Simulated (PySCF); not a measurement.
C2HCl2, charge +1, singlet, at a GFN2-xTB geometry (a state made from the parent by changing its charge); PySCF with SVWN5/STO-3G.

The PySCF input:
```python
from pyscf import gto, scf, dft

mol = gto.M(
    atom='''
Cl    2.128049   -0.174918    0.031815
C     0.623878    0.201282    0.021749
C    -0.594925    0.603038    0.018361
Cl   -2.095495   -0.208691   -0.050065
H    -0.727139    1.695439    0.069579
''',
    basis='sto-3g',
    charge=1,
    spin=0,
    verbose=4,
)

mf = dft.RKS(mol)
mf.xc = 'lda,vwn'
mf.grids.becke_scheme = dft.gen_grid.stratmann
mf.kernel()
mf.analyze()
```

Output, abridged:

```
PySCF version 2.14.0

[INPUT] verbose = 4
[INPUT] num. atoms = 5
[INPUT] num. electrons = 46
[INPUT] charge = 1
[INPUT] spin (= nelec alpha-beta = 2S) = 0
[INPUT] symmetry False subgroup None
[INPUT] Mole.unit = angstrom
[INPUT] Symbol           X                Y                Z      unit          X                Y                Z       unit  Magmom
[INPUT]  1 Cl     2.128049000000  -0.174918000000   0.031815000000 AA    4.021429789655  -0.330547114257   0.060121636653 Bohr   0.0
[INPUT]  2 C      0.623878000000   0.201282000000   0.021749000000 AA    1.178958555141   0.380367853805   0.041099653483 Bohr   0.0
[INPUT]  3 C     -0.594925000000   0.603038000000   0.018361000000 AA   -1.124245314657   1.139576662705   0.034697261373 Bohr   0.0
[INPUT]  4 Cl    -2.095495000000  -0.208691000000  -0.050065000000 AA   -3.959911645395  -0.394368834662  -0.094609138426 Bohr   0.0
[INPUT]  5 H     -0.727139000000   1.695439000000   0.069579000000 AA   -1.374093564490   3.203915370906   0.131485254021 Bohr   0.0

nuclear repulsion = 167.074967646003
number of shells = 17
number of NR pGTOs = 87
number of NR cGTOs = 29
basis = sto-3g
ecp = {}

******** <class 'pyscf.dft.rks.RKS'> ********
method = RKS
initial guess = minao
damping factor = 0
level_shift factor = 0
DIIS = <class 'pyscf.scf.diis.CDIIS'>
diis_start_cycle = 1
diis_space = 8
diis_damp = 0
SCF conv_tol = 1e-09
SCF conv_tol_grad = None
SCF max_cycles = 50
direct_scf = True
direct_scf_tol = 1e-13
XC library pyscf.dft.libxc version 7.1.2
    S. Lehtola, C. Steigemann, M. J. T. Oliveira, and M. A. L. Marques,  SoftwareX 7, 1–5 (2018)
XC functionals = lda,vwn
    P. A. M. Dirac,  Math. Proc. Cambridge Philos. Soc. 26, 376 (1930)
    F. Bloch,  Z. Phys. 57, 545 (1929)
    S. H. Vosko, L. Wilk, and M. Nusair,  Can. J. Phys. 58, 1200 (1980)
radial grids:
    Treutler-Ahlrichs [JCP 102, 346 (1995); DOI:10.1063/1.469408] (M4) radial grids

becke partition: Stratmann, Scuseria, Frisch. CPL, 257, 213 (1996); DOI:10.1016/0009-2614(96)00600-8
pruning grids: <function nwchem_prune>
grids dens level: 3
symmetrized grids: False
atomic radii adjust function: <function treutler_atomic_radii_adjust>
small_rho_cutoff = 0
Set gradient conv threshold to 3.16228e-05
Initial guess from minao.
tot grids = 75808
init E= -982.517689596591
  HOMO = -0.266692723161288  LUMO = -0.155894617135053  gap/eV = 3.01497
cycle= 1 E= -981.963763387542  delta_E= 0.554  |g|= 0.458  |ddm|= 3.54
  HOMO = -0.436714485490344  LUMO = -0.394960257857777  gap/eV = 1.13619
cycle= 2 E= -979.464829640623  delta_E=  2.5  |g|= 2.17  |ddm|= 4.34
  HOMO = -0.466242900897209  LUMO = -0.409192982611229  gap/eV = 1.55241
cycle= 3 E= -981.992011033446  delta_E= -2.53  |g|= 0.394  |ddm|= 4.09
  HOMO = -0.440914781608439  LUMO = -0.407837744619269  gap/eV = 0.90007
cycle= 4 E= -982.044184923214  delta_E= -0.0522  |g|= 0.134  |ddm|= 0.961
  HOMO = -0.448567050691792  LUMO = -0.406705157892167  gap/eV = 1.13912
cycle= 5 E= -982.051999167558  delta_E= -0.00781  |g|= 0.0909  |ddm|= 0.434
  HOMO = -0.449458960564238  LUMO = -0.408727125722738  gap/eV = 1.10837
cycle= 6 E= -982.054718120909  delta_E= -0.00272  |g|= 0.00851  |ddm|= 0.125
  HOMO = -0.449760861379107  LUMO = -0.409525218029047  gap/eV = 1.09487
cycle= 7 E= -982.054766607563  delta_E= -4.85e-05  |g|= 0.00185  |ddm|= 0.0332
  HOMO = -0.449583165251443  LUMO = -0.40944047518719  gap/eV = 1.09234
cycle= 8 E= -982.054768660834  delta_E= -2.05e-06  |g|= 0.000181  |ddm|= 0.00689
  HOMO = -0.449578851434294  LUMO = -0.40943864210343  gap/eV = 1.09227
cycle= 9 E= -982.054768677909  delta_E= -1.71e-08  |g|= 7.45e-06  |ddm|= 0.000499
  HOMO = -0.449578697662347  LUMO = -0.409438963958032  gap/eV = 1.09226
cycle= 10 E= -982.054768677941  delta_E= -3.16e-11  |g|= 1.49e-06  |ddm|= 2.26e-05
  HOMO = -0.449578909306294  LUMO = -0.409438795996068  gap/eV = 1.09227
Extra cycle  E= -982.054768677938  delta_E= 3.18e-12  |g|= 3.45e-06  |ddm|= 1.07e-05
converged SCF energy = -982.054768677938
**** SCF Summaries ****
Total Energy =                        -982.054768677937773
Nuclear Repulsion Energy =             167.074967646003358
One-electron Energy =                -1676.899278205356040
Two-electron Energy =                  527.769541881414852
Two-electron Coulomb Energy =          590.933330899968496
DFT Exchange-Correlation Energy =      -63.163789018553615
HOMO-LUMO gap [eV] =                     1.092268118171119
**** MO energy ****
MO #1   energy= -99.7600474962013  occ= 2
MO #2   energy= -99.5715785048164  occ= 2
MO #3   energy= -10.056008749528   occ= 2
MO #4   energy= -9.99422744272418  occ= 2
MO #5   energy= -9.4041301603189   occ= 2
MO #6   energy= -9.23006842141741  occ= 2
MO #7   energy= -7.30345044838194  occ= 2
MO #8   energy= -7.28835617835572  occ= 2
MO #9   energy= -7.2811361664729   occ= 2
MO #10  energy= -7.13237093425722  occ= 2
MO #11  energy= -7.10990664782096  occ= 2
MO #12  energy= -7.10749123588051  occ= 2
MO #13  energy= -1.16147161754939  occ= 2
MO #14  energy= -1.03674204841102  occ= 2
MO #15  energy= -0.925320754115039 occ= 2
MO #16  energy= -0.770016217408999 occ= 2
MO #17  energy= -0.716700041146975 occ= 2
MO #18  energy= -0.66701676071892  occ= 2
MO #19  energy= -0.646917022455109 occ= 2
MO #20  energy= -0.618295344892401 occ= 2
MO #21  energy= -0.542573367811546 occ= 2
MO #22  energy= -0.463871115378043 occ= 2
MO #23  energy= -0.449578909306294 occ= 2
MO #24  energy= -0.409438795996068 occ= 0
MO #25  energy= -0.243609104628002 occ= 0
MO #26  energy= -0.205370756088582 occ= 0
MO #27  energy= -0.116992764485115 occ= 0
MO #28  energy= 0.107058804120597  occ= 0
MO #29  energy= 0.368200122104256  occ= 0
 ** Mulliken pop on meta-lowdin orthogonal AOs  **
 ** Mulliken pop  **
pop of  0 Cl 1s           2.00000
pop of  0 Cl 2s           1.99975
pop of  0 Cl 3s           1.86994
pop of  0 Cl 2px          1.99924
pop of  0 Cl 2py          1.99978
pop of  0 Cl 2pz          1.99993
pop of  0 Cl 3px          1.19127
pop of  0 Cl 3py          1.57380
pop of  0 Cl 3pz          1.89351
pop of  1 C 1s            1.99961
pop of  1 C 2s            1.05997
pop of  1 C 2px           0.95737
pop of  1 C 2py           0.61994
pop of  1 C 2pz           1.21388
pop of  2 C 1s            1.99944
pop of  2 C 2s            1.03285
pop of  2 C 2px           0.94864
pop of  2 C 2py           1.03517
pop of  2 C 2pz           1.02350
pop of  3 Cl 1s           2.00000
pop of  3 Cl 2s           1.99981
pop of  3 Cl 3s           1.91948
pop of  3 Cl 2px          1.99938
pop of  3 Cl 2py          1.99981
pop of  3 Cl 2pz          1.99993
pop of  3 Cl 3px          1.24368
pop of  3 Cl 3py          1.76752
pop of  3 Cl 3pz          1.86546
pop of  4 H 1s            0.78734
 ** Mulliken atomic charges  **
charge of    0Cl =      0.47279
charge of    1C =      0.14922
charge of    2C =     -0.03960
charge of    3Cl =      0.20493
charge of    4H =      0.21266

WARN: System has nonzero charge 1; the dipole moment is origin-dependent.
Location of origin: [0. 0. 0.]

Dipole moment(X, Y, Z, Debye):  2.35769,  1.69191,  0.12800
```
